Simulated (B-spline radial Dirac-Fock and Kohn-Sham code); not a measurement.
## Compton profile of Th⁸⁰⁺

System: thorium as Th⁸⁰⁺, [He] 2s2 2p6.

Model: the impulse approximation on configuration-average Dirac-Fock orbitals. Program: a radial atomic solver. pz is in atomic units of momentum; subshell profiles are per electron, for a selection of subshells; open shells are spread over both j values by their weights.

```csv
pz,J total,J 1s1/2,J 2s1/2,J 2p3/2
8.2,0.1453,0.00753,0.0220,0.0151
12,0.1336,0.00737,0.0176,0.0146
17,0.1141,0.00708,0.0116,0.0132
25,0.08095,0.00646,0.00478,0.00982
36,0.04608,0.00544,0.00123,0.00520
51,0.02190,0.00404,0.000674,0.00180
74,0.008752,0.00237,0.000574,0.000353
110,0.002931,0.000996,0.000256,4.07e-05
```

**Question.** What is the peak value J(0), and which subshell contributes most to it?

**Answer.** J(0) = 0.1563. The 2p3/2 subshell gives the largest part, 39 %.

Mean momentum ⟨p⟩ by subshell (a.u.): 1s1/2 107, 2s1/2 38.7, 2p1/2 50.1, 2p3/2 41.0.

Values without a named source are computed, but for edge energies of neutral atoms, which are taken from tables.
